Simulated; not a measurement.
Correlation energies from several functionals, in hartree. Species: At7+ [Xe] 4f14 5d10; Am+ [Rn] 5f7 7s1. Method: non-relativistic Kohn-Sham, PBE, spin-polarised, spherical densities, point nucleus; computed with a radial shooting solver on a logarithmic mesh with Libxc functionals. Every spin shell is full or empty, so the densities are truly spherical. Functionals are evaluated on that one density, not self-consistently.

functional,At7+,Am+
PW92,-8.5344,-9.9795
VWN5,-8.5689,-10.019
Wigner,-4.2717,-4.9848
Chachiyo,-8.4484,-9.8689
PBEsol,-5.5979,-6.6387
LYP,-4.3691,-5.1313
PW91,-5.3838,-6.3732
AM05,-8.0598,-9.4390
TPSS,-5.0101,-5.9457
revTPSS,-5.0448,-5.9907
SCAN,-4.9969,-6.0129
r2SCAN,-5.0126,-6.0244
Tao-Mo,-4.9055,-5.8346

Of two timed runs behind this, the shorter took 0.25 s of wall time and the longer 0.3 s, on one thread (processor not recorded).
